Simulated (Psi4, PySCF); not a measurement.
The PySCF input:
```python
from pyscf import gto, scf, dft

mol = gto.Mole()
mol.atom = '''
    C    -0.873408   -0.809235    0.023241
    C    -0.935827    0.569362   -0.313960
    N     0.308554    1.047174   -0.144423
    C     1.117233   -0.003472    0.161465
    N     0.382547   -1.083034    0.314069
    H    -1.682515   -1.506834    0.153501
    H    -1.801917    1.180268   -0.501099
    H     0.610148    2.000278   -0.324304
    H     2.188596    0.037380    0.259900
'''
mol.basis = 'sto-3g'
mol.charge = 1
mol.spin = 1
mol.verbose = 3
mol.build()

mf = dft.UKS(mol)
mf.xc = 'blyp'
mf.grids.atom_grid = (99, 590)
mf.grids.prune = None
mf.kernel()
```

Task: Give the equivalent Psi4 input.

Result: This is not unique; one that fits is 
```
memory 2 GB

molecule {
1 2
C    -0.87340843   -0.80923459    0.02324144
C    -0.93582723    0.56936153   -0.31395968
N     0.30855361    1.04717364   -0.14442309
C     1.11723326   -0.00347199    0.16146451
N     0.38254689   -1.08303382    0.31406948
H    -1.68251541   -1.50683412    0.15350116
H    -1.80191694    1.18026766   -0.50109949
H     0.61014762    2.00027835   -0.32430367
H     2.18859565    0.03737954    0.25989957
}

set {
  basis sto-3g
  reference uks
  scf_type pk
  puream true
  d_convergence 1e-8
  dft_radial_points 99
  dft_spherical_points 590
}

energy('blyp')
print_variables()
```

Both were run: PySCF gave -222.940521 Eh and Psi4 -222.940521 Eh, 0.000 mEh apart.
